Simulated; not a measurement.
One start relaxed at several levels (unnamed code in def2-TZVP; correlated levels with the program's default frozen cores; the program runs unrestricted): [MgCl]+, multiplicity 3.

```xyz
2

Mg    -0.6057    -0.6460    -0.5862
Cl     0.6057     0.6460     0.5862
```
Charge +1, spin multiplicity 3.

MP2 started from a stationary point reached with r2SCANh/def2-TZVP; CCSD(T) started from a stationary point reached with r2SCANh/def2-TZVP. Bonds are judged by distance (1.2 times the sum of covalent radii, 1.32 for bridging hydrogen, 1.5 where pieces are held stiffly; atoms across a flat four-ring of two O, N, S or halogen bridges, and doubly bridged s-block atoms, are not joined).

The multiplicity alone is fixed; the levels may sit in different spatial states.

```json
[
 {"level": "r2SCANh", "first stationary point": "minimum", "lowering from it (kcal/mol)": "0.0", "final structure": "same bonds", "point group": "C∞v", "Cl–Mg bonds (Å)": "2.720", "lowest mode (cm⁻¹)": "174", "rough cost (core-s, shared machine)": "40"},
 {"level": "CAM-B3LYP", "first stationary point": "minimum", "lowering from it (kcal/mol)": "0.0", "final structure": "same bonds", "point group": "C∞v", "Cl–Mg bonds (Å)": "2.723", "lowest mode (cm⁻¹)": "175", "rough cost (core-s, shared machine)": "30"},
 {"level": "MP2", "first stationary point": "minimum", "lowering from it (kcal/mol)": "0.0", "final structure": "same bonds", "point group": "C∞v", "Cl–Mg bonds (Å)": "2.738", "lowest mode (cm⁻¹)": "168", "rough cost (core-s, shared machine)": "30 (from a pre-relaxed start)"},
 {"level": "CCSD(T)", "first stationary point": "minimum", "lowering from it (kcal/mol)": "0.0", "final structure": "same bonds", "point group": "C∞v", "Cl–Mg bonds (Å)": "?", "lowest mode (cm⁻¹)": "?", "rough cost (core-s, shared machine)": "400 (from a pre-relaxed start)"}
]
```

Estimate the withheld CCSD(T) entries.


- CCSD(T), Cl–Mg bonds (Å): 2.727
- CCSD(T), lowest mode (cm⁻¹): 172

r2SCANh: At this level the state lies 62.0 kcal/mol above the end found at multiplicity 1.
r2SCANh: At the end point <S²> = 2.01.
CAM-B3LYP: At this level the state lies 59.2 kcal/mol above the end found at multiplicity 1.
CAM-B3LYP: At the end point <S²> = 2.00.
MP2: At this level the state lies 63.5 kcal/mol above the end found at multiplicity 1.
MP2, CCSD(T): At the end point <S²> of the reference = 2.01.
MP2, CCSD(T): Frozen core orbitals: 6, fewer than the noble-gas cores hold.
CCSD(T): At this level the state lies 60.6 kcal/mol above the end found at multiplicity 1.
